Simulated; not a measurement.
Gas-phase electronic energies from the program, PBE0-D4/def2-TZVP geometries. CCSD(T)/CBS adds triple-zeta CCSD(T) − MP2 to the extrapolated MP2 energy (def2 sets, frozen cores). This one scheme is used for every species. DFT in def2-TZVPP. B3LYP here is the variant with VWN-RPA as its local correlation; programs differ in this. One conformer a species, not always the lowest.

`CC(C)CCSCCC(C)C` + HCl → `CC(C)CCCl` + `CC(C)CCS`  (substitution at a C–S bond)

| level | ΔE (kcal/mol) | difference from CCSD(T)/CBS |
| --- | --- | --- |
| PBE-D4 | 2.4 | -0.7 |
| r2SCAN-D4 | 2.2 | -0.9 |
| PBE0-D4 | 2.5 | -0.6 |
| B3LYP-D4 | 2.1 | -1.0 |
| ωB97X-V | 2.1 | -1.0 |
| ωB97M-V | 2.4 | -0.7 |
| B2PLYP | 0.8 | -2.3 |
| PBE | 0.3 | -2.8 |
| r2SCAN | 1.2 | -1.9 |
| PBE0 | 0.5 | -2.6 |
| B3LYP | -1.0 | -4.1 |
| HF/def2-TZVPP | -2.1 | -5.2 |
| MP2/def2-TZVPP | 4.0 | 0.9 |
| SCS-MP2/def2-TZVPP | 2.7 | -0.4 |
| CCSD/def2-TZVPP | 2.4 | -0.7 |
| CCSD(T)/def2-TZVPP | 3.2 | 0.1 |
| HF/def2-QZVPP | -2.1 | -5.2 |
| MP2/def2-QZVPP | 4.0 | 0.9 |
| SCS-MP2/def2-QZVPP | 2.7 | -0.4 |
| HF/CBS(def2) | -2.1 | -5.2 |
| MP2/CBS(def2) | 4.0 | 0.9 |
| CCSD/CBS(def2) | 2.4 | -0.7 |
| CCSD(T)/CBS | 3.1 | 0 |

Largest T1 diagnostic among the species: 0.009.

In def2-TZVPP, CCSD(T) changes the Hartree–Fock value by +5.3 kcal/mol (the triples alone add +0.7 kcal/mol) and MP2 changes it by +6.1 kcal/mol. The D4 term adds +3.1 kcal/mol with B3LYP and +2.0 kcal/mol with PBE0; it sums over pairs of atoms, weighted by their polarisabilities, and B3LYP, whose exchange is more repulsive, gets the larger term.

CCSD(T)/CBS has its own doubt, a few kJ/mol and more with outer-core shells, so smaller differences from it don't rank the levels.

Wall times of runs on species here (2 to 33 atoms): CCSD(T)/def2-QZVPP single point, 0.95 s on 2 threads; PBE0-D4/def2-TZVP relaxation (4 runs), 0.65 to 46 s each on 2 to 11 threads, plus one NVIDIA H100 GPU for 3 of the runs. The processor was AMD EPYC 7R13 (where recorded). Some hosts and some GPUs were shared, and the program was a development build.
